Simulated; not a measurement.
One change: `FCC1CC1` becomes `BC1CC1`.

PBE0-D4/def2-TZVP geometries, multiplicity 1. Each molecule was computed in one conformer, which needn't be the lowest.

```
                                                                                  property  `FCC1CC1`
                                                     LUMO energy (ωB97M-V/def2-TZVPP) / eV       3.00
                                            zero-point energy (PBE0-D4/def2-TZVP) / kJ/mol      270.5
                                                      HOMO–LUMO gap (PBE0/def2-TZVPP) / eV       9.99
                                                        LUMO energy (PBE0/def2-TZVPP) / eV       1.53
ideal-gas entropy at 298 K and 1 bar (rigid rotor, harmonic PBE0-D4/def2-TZVP) / J/(mol·K)        303
                                                       HOMO–LUMO gap (PBE/def2-TZVPP) / eV       7.82
```

What does the change do to each property? (An estimate is asked.)

The calculation gave: 
| property | `BC1CC1` | shift |
| --- | --- | --- |
| LUMO energy (ωB97M-V/def2-TZVPP) / eV | 0.78 | -2.22 |
| zero-point energy (PBE0-D4/def2-TZVP) / kJ/mol | 242.5 | -28.0 |
| HOMO–LUMO gap (PBE0/def2-TZVPP) / eV | 7.29 | -2.70 |
| LUMO energy (PBE0/def2-TZVPP) / eV | -1.09 | -2.62 |
| ideal-gas entropy at 298 K and 1 bar (rigid rotor, harmonic PBE0-D4/def2-TZVP) / J/(mol·K) | 288 | -15 |
| HOMO–LUMO gap (PBE/def2-TZVPP) / eV | 5.01 | -2.81 |

With PBE0 the HOMO rises by 0.08 eV and the LUMO falls by 2.62 eV, so the gap narrows by about 2.70 eV. PBE moves the HOMO by 0.02 eV and ωB97M-V by 0.09 eV. The zero-point energy changes by -28.0 kJ/mol with -3 modes.

Positive LUMOs are unbound, so they and the gaps depend on the basis.

Wall-clock times of runs on species here (11 to 12 atoms): PBE0-D4/def2-TZVPP single point (2 runs), 2.6 to 3.2 s each; B97M-V/def2-TZVPP single point (2 runs), 8.5 to 12 s each; wB97M-V/def2-TZVPP single point (2 runs), 9.5 to 13 s each; PBE0-D4/def2-TZVP relaxation (2 runs), 20 to 23 s each; PBE0-D4/def2-TZVP vibrational analysis (2 runs), 2.2 to 2.6 min each. They ran on 2 to 4 threads of Arm Neoverse V1 (where recorded). Some hosts were shared, and the program was a development build.
